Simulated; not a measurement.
These are the eigenvalues of the occupied orbitals of an atom or ion with whole-number occupations (Ry). Calculated with a radial shooting solver on a logarithmic mesh with Libxc functionals: non-relativistic Kohn-Sham, r2SCAN, spin-polarised, spherical densities, point nucleus; meta-GGA in the generalised Kohn-Sham scheme.

| orbital | eigenvalue |
|---|---|
| 1s | -9156.665 |
| 2s | -1624.403 |
| 2p | -1576.617 |
| 3s | -424.2582 |
| 3p | -400.3931 |
| 3d | -355.8455 |
| 4s | -113.3852 |
| 4p | -101.9041 |
| 4d | -80.42435 |
| 4f | -50.43638 |
| 5s | -25.45920 |
| 5p | -20.70350 |
| 5d | -12.22966 |
| 6s | -4.02119 |
| 6p | -2.73761 |
| 5f | -2.14035 |

Which element is it, and in what charge state? The configuration may be excited. Open shells, if any, are filled with parallel spins first.

Answer. Z = 102, nobelium, charge +2: No2+ in [Rn] 5f14. The list shows which subshells hold electrons but not how many an open one holds; the 1s level, -4578.3 hartree, gives Z - s = 95.7 by -(Z - s)^2/2, which with screening narrows Z to a few neighbours, and the depths of the outer levels then fix element, charge and occupations together.

Timing: the run behind this took 0.36 s of wall time on one thread (processor not recorded).
